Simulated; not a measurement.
Reactions of C3H6AlN, SMILES `CC1=[C]([AlH2])N1`.

Calculated with an electronic-structure code (gas phase, PBE0-D4/def2-TZVP geometries, no zero-point term in ΔE). CCSD(T)/CBS is the MP2 limit (def2-TZVPP, def2-QZVPP) plus CCSD(T) − MP2 in def2-TZVPP, frozen cores. This one scheme is used for every species. DFT in def2-TZVPP. For Ge outer-core shells are correlated without core-valence functions, which leaves a few kJ/mol of doubt a bond. Scalar relativity is left out up to krypton. Each species was taken in one conformer, which may not be the lowest.

```tsv
reaction	PBE-D4 (eV)	r2SCAN-D4 (eV)	PBE0-D4 (eV)	CCSD(T)/CBS(def2) (eV)
`CC1=[C]([AlH2])N1` + H₂O → `CC1=C(O)N1` + `[AlH3]`	1.22	1.30	1.23	1.40
`CC1=[C]([AlH2])N1` + `BO[SiH3]` → `[AlH2][BH]O[SiH3]` + `CC1=CN1`	1.03	1.17	1.03	1.07
`CC1=[C]([AlH2])N1` + `[OH][GeH]([F])[SiH3]` → `[F][GeH]([AlH2])[SiH3]` + `CC1=C(O)N1`	1.21	1.42	1.25	1.50
`CC1=[C]([AlH2])N1` → `[CH3][Al]([CH3])[C]#N`	-3.53	-3.76	-3.65	-3.97
`CC1=[C]([AlH2])N1` + H₂ → `CC1=CN1` + `[AlH3]`	0.57	0.61	0.49	0.48
`CC1=[C]([AlH2])N1` + `OB1CC1` → `[AlH2][O]B1CC1` + `CC1=CN1`	-0.70	-0.78	-0.76	-0.87
`CC1=[C]([AlH2])N1` + orthosilicic acid → `O[Si](O)(O)[O][AlH2]` + `CC1=CN1`	-0.86	-0.94	-0.94	-1.05
`CC1=[C]([AlH2])N1` → `N=[CH][Al]1[CH2][CH2]1`	-0.69	-0.69	-0.71	-0.74
`CC1=[C]([AlH2])N1` + `C[SiH2]BN` → `C[SiH2]B[NH][AlH2]` + `CC1=CN1`	0.02	0.01	-0.03	-0.12
`CC1=[C]([AlH2])N1` + `BN` → `B[NH][AlH2]` + `CC1=CN1`	-0.06	-0.09	-0.12	-0.22
```

Largest T1 diagnostic: 0.013, for `[AlH2][BH]O[SiH3]`.

Wall-clock times of runs on species here (2 to 14 atoms): PBE-D4/def2-TZVPP single point (20 runs), 0.1 to 11 s each; r2SCAN-D4/def2-TZVPP single point (20 runs), 0.2 to 14 s each; PBE0-D4/def2-TZVP relaxation (20 runs), 0.15 s to 3.8 min each; PBE0-D4/def2-TZVP vibrational analysis (16 runs), 0.15 s to 6 min each. They ran on 2 to 4 threads of various AMD EPYC, Arm Neoverse and Intel Xeon processors (where recorded). Some hosts were shared, so the times are rough. The program was a development build.
